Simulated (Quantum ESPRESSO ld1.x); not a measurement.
The numbers below are computed, except where a source is named.
All-electron atom: Te+ in [Kr] 4d10 5s2 5p3. Code: ld1.x of Quantum ESPRESSO 7.5. Model: Dirac Kohn-Sham, revPBE, spin-unpolarised, spherical densities, point nucleus; open shells are shared between the two j in proportion to 2j + 1.

Unscreened Slater integrals over Kohn-Sham orbitals (hartree). Large and small components are both included.

| integral | value |
|---|---|
| F0(5p3/2,5p3/2) | 0.35911 |
| F2(5p3/2,5p3/2) | 0.19255 |
| F0(5p3/2,5p1/2) | 0.36608 |
| G2(5p3/2,5p1/2) | 0.19551 |
| F0(5p3/2,5s1/2) | 0.39336 |
| G1(5p3/2,5s1/2) | 0.25430 |
| F0(5p3/2,4d5/2) | 0.45304 |
| F2(5p3/2,4d5/2) | 0.11886 |
| G1(5p3/2,4d5/2) | 0.037267 |
| G3(5p3/2,4d5/2) | 0.033952 |
| F0(5p3/2,4d3/2) | 0.45362 |
| F2(5p3/2,4d3/2) | 0.11734 |
| G1(5p3/2,4d3/2) | 0.035909 |
| G3(5p3/2,4d3/2) | 0.032979 |
| F0(5p1/2,5p1/2) | 0.37360 |
| F0(5p1/2,5s1/2) | 0.40319 |
| G1(5p1/2,5s1/2) | 0.26898 |
| F0(5p1/2,4d5/2) | 0.46954 |
| G3(5p1/2,4d5/2) | 0.038618 |
| F0(5p1/2,4d3/2) | 0.47017 |
| G1(5p1/2,4d3/2) | 0.041756 |
| F0(5s1/2,5s1/2) | 0.44288 |
| F0(5s1/2,4d5/2) | 0.54307 |
| G2(5s1/2,4d5/2) | 0.068782 |
| F0(5s1/2,4d3/2) | 0.54402 |
| G2(5s1/2,4d3/2) | 0.066459 |
| F0(4d5/2,4d5/2) | 0.92678 |
| F2(4d5/2,4d5/2) | 0.46770 |
| F4(4d5/2,4d5/2) | 0.30947 |
| F0(4d5/2,4d3/2) | 0.93249 |
| F2(4d5/2,4d3/2) | 0.47049 |
| G2(4d5/2,4d3/2) | 0.47006 |
| G4(4d5/2,4d3/2) | 0.31110 |
| F0(4d3/2,4d3/2) | 0.93832 |
| F2(4d3/2,4d3/2) | 0.47345 |

Cost: the calculation behind this took 0.63 s of wall time on one thread (processor not recorded).
